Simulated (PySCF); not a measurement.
C3H8N2Si.
Atom-mapped SMILES: `[H]/[N:6]=[CH:5]\[SiH2:4]/[CH:3]=[N:2]/[CH3:1]` (hydrogens: H7, H8, H9 on C1; H10 on C3; H11, H12 on Si4; H13 on C5; H14 on N6)

Torsions of this conformer, `[H]/[N:6]=[CH:5]\[SiH2:4]/[CH:3]=[N:2]/[CH3:1]`: N2–C3–Si4–C5 -98°, C3–Si4–C5–N6 -120°.

The closed-shell ground state was solved at several levels (PySCF, density fitting, gas phase, non-relativistic). The structure is a single PBE0-D3(BJ)/def2-SVP conformer in the gas phase; no vibrational or solvent corrections.

```csv
level,basis functions,total energy (Eh),HOMO (eV),LUMO (eV),gap (eV),dipole (D)
KT3/pcSseg-1,149,-523.8887,-5.83,-2.27,3.56,2.23
PBE0/def2-TZVP,240,-517.7673,-7.10,-1.42,5.68,2.44
"PBE0/6-311+G(2d,p)",218,-517.7494,-7.15,-1.49,5.66,2.52
KT2/pcSseg-1,149,-524.4116,-5.81,-2.31,3.50,2.30
PBE0/def2-TZVPD,300,-517.7690,-7.13,-1.49,5.64,2.45
B97-2/pcSseg-1,149,-517.9619,-6.82,-1.39,5.43,2.50
PBE/pcSseg-1,149,-517.5990,-5.63,-2.34,3.29,2.35
LC-wPBE/def2-SVPD,188,-517.5804,-9.82,0.88,10.70,2.62
LC-wPBE/pcSseg-1,149,-517.7876,-9.78,1.02,10.80,2.68
wB97X-D/pcSseg-1,149,-517.9492,-8.96,0.49,9.45,2.62
B3LYP/def2-SVPD,188,-517.8521,-6.91,-1.68,5.23,2.49
```

**Question.** What might BHandHLYP/def2-SVPD (188 basis functions) give for the same quantities?

**Answer.** Total energy -517.6793 Eh, HOMO -8.47 eV, LUMO -0.33 eV, gap 8.14 eV, dipole 2.60 D.

**Question.** Over all these levels, which gives the widest orbital gap and which the narrowest?

**Answer.** LC-wPBE/pcSseg-1 (range-separated hybrid) has the widest, 10.80 eV, and PBE/pcSseg-1 (GGA) the narrowest, 3.29 eV. The two share the basis. From the narrowest to the widest the HOMO moves by -4.15 eV and the LUMO by +3.36 eV.

**Question.** How much does the basis alone move the frontier levels among the 3 PBE0 rows?

**Answer.** The HOMO by 0.05 eV and the LUMO by 0.07 eV. By rising basis size (HOMO, LUMO in eV): 6-311+G(2d,p) -7.15, -1.49; def2-TZVP -7.10, -1.42; def2-TZVPD -7.13, -1.49.

**Question.** How far do the dipole and the HOMO energy spread over the levels?

**Answer.** The dipole runs from 2.23 to 2.68 D (mean 2.48 D) and the HOMO from -9.82 to -5.63 eV.

The pairwise dispersion term of wB97X-D wasn't added to the energies; at a given geometry it leaves orbitals and properties as they are.

Run times: 12 timed runs behind this (inputs of 14 atoms) needed 12 s to 2.2 min of wall time each (median 21 s), on one thread of Arm Neoverse V2. For example: B97-2/pcSseg-1 NMR shielding, 12 s; wB97X-D/pcSseg-1 NMR shielding, 16 s; KT3/pcSseg-1 NMR shielding, 16 s; TDDFT PBE0/def2-TZVP, 32 s; TDDFT BHandHLYP/def2-SVPD, 93 s; TDDFT LC-wPBE/def2-SVPD, 2.2 min. The times give a sense of scale, and aren't a controlled comparison. The hosts were shared with other jobs, which can slow a run.
